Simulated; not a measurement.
No80+, configuration [Ar] 3d4 (the NIST ground configuration).

Calculated with a radial shooting solver on a logarithmic mesh with Libxc functionals: scalar-relativistic Kohn-Sham, BLYP, spin-polarised, spherical densities, finite nucleus; open shells are filled with parallel spins first (spin-orbit coupling, left out, can overturn this in heavy ions); Fermi nuclear charge, rms radius 5.9 fm (estimated from 0.836 A^(1/3) + 0.57 fm).

Energy parts (Ry):
total: -57751.5345
kinetic: 74477.7276
electron-nucleus: -137487.5444
Hartree: 5885.6156
exchange-correlation: -627.3333

Orbitals (lengths in bohr, moments of r in powers of bohr):
orbital  occ.  eigenvalue (Ry)      <r^2>
1s up       1        -11524.20  0.0001926
1s down     1        -11524.18  0.0001926
2s up       1        -2639.657   0.002810
2s down     1        -2637.709   0.002807
2p up       3        -2202.242   0.002666
2p down     3        -2200.460   0.002662
3s up       1        -1005.792    0.01687
3s down     1        -1003.027    0.01690
3p up       3        -882.9825    0.01841
3p down     3        -880.3769    0.01846
3d up       4        -804.6022    0.01494
3d down     0        -801.3569    0.01500

The highest occupied level is 3d up at -10947.2 eV. The electron density at the nucleus is 1.625e+07 e/bohr^3 (large components only). The spin density at the nucleus is -617 e/bohr^3 (1s -87, 2s -1620, 3s 1089).

The calculation behind this took 0.16 s of wall time on one thread (processor not recorded).
